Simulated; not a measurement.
cis-HfBr2(OAc)2 (C4H6Br2HfO4). The state is a singlet with charge 0. Geometry PBE-D4/def2-SVP, basis def2-TZVP.

```csv
atom,x (Å),y (Å),z (Å)
Hf1,1.154,-0.102,-1.109
Br2,3.558,0.632,-0.949
Br3,0.946,-1.057,-3.430
O4,0.544,1.179,0.663
C5,-0.038,1.977,-0.140
C6,-0.775,3.192,0.320
O7,0.015,1.690,-1.407
H8,-0.608,3.370,1.397
H9,-1.858,3.043,0.127
H10,-0.458,4.067,-0.281
O11,1.246,-1.800,0.193
C12,-0.045,-1.947,0.247
C13,-0.638,-3.063,1.047
O14,-0.754,-1.120,-0.411
H15,-0.222,-3.042,2.074
H16,-0.328,-4.028,0.594
H17,-1.739,-2.991,1.065
```

```tsv
run	HOMO (eV)	LUMO (eV)
A	-6.88	-2.82
B	-7.25	-2.55
C	-7.21	-2.64
D	-8.11	-1.93
E	-7.06	-3.11
```

In the def2 sets Hf takes a core potential; there is no spin–orbit coupling. Single mean-field runs in def2-TZVP are fitted with def2-universal-jkfit.

Q: The runs used B97M-V, LDA (SPW92), PBE, PBE0, r2SCAN. Estimate which is which.

A: A PBE (0 % exact exchange); B B97M-V (0 % exact exchange); C r2SCAN (0 % exact exchange); D PBE0 (25 % exact exchange); E LDA (SPW92) (0 % exact exchange). Exact exchange lowers occupied and raises empty levels; among semilocal functionals meta-GGAs tend to open the gap a little, and such runs are hard to tell apart. The gap grows from 3.95 eV (LDA (SPW92)) to 6.19 eV (PBE0).

Timing: 5 timed runs behind this (inputs of 17 atoms) took 6 to 8 s of wall time each (median 6 s), on one NVIDIA H100 GPU, with 2 threads of AMD EPYC 7R13. Among them: B97M-V/def2-TZVP single point, 6 s; PBE-D4/def2-TZVP single point, 6.5 s. Each time covers all that its run computed. The hosts and some GPUs were shared, so the times are rough. The program was a development build.
